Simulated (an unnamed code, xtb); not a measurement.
Reaction 2 R1 → P1, each structure at its B3LYP-D3(BJ)/def2-TZVP stationary point, reached from a drawn start (curvature not checked).
R1: H2O (SMILES O), charge 0, multiplicity 1.
P1, H4O2 (SMILES O.O) (charge 0, multiplicity 1):
| atom | x (Å) | y (Å) | z (Å) |
|---|---|---|---|
| O | -1.6480 | -0.1211 | 0.0000 |
| H | -2.0484 | 0.7533 | 0.0000 |
| H | -0.6899 | 0.0341 | 0.0000 |
| O | 1.2403 | 0.0960 | 0.0000 |
| H | 1.5730 | -0.3812 | -0.7681 |
| H | 1.5730 | -0.3812 | 0.7681 |

P less R. No zero-point or thermal terms. One arrangement of each flexible species, with no search for the lowest. No counterpoise correction.

Cores are frozen in the correlated methods. CBS: X⁻³ extrapolation of the correlation energy, Hartree–Fock from the larger set.

Run with the unnamed code; xtb for the GFN methods. No computed number here is a measurement.

Task: What reaction energy does MP2/CBS(aug-cc-pVTZ, aug-cc-pVQZ) give?

Result: -21 kJ/mol

Task: What is the computed reaction energy (GFN2-xTB)?

Result: -21 kJ/mol

Task: Estimate the reaction energy that MP2/CBS(aug-cc-pVTZ, aug-cc-pVQZ) + ΔCCSD(T)/aug-cc-pVTZ returns for this input.

Result: -21 kJ/mol
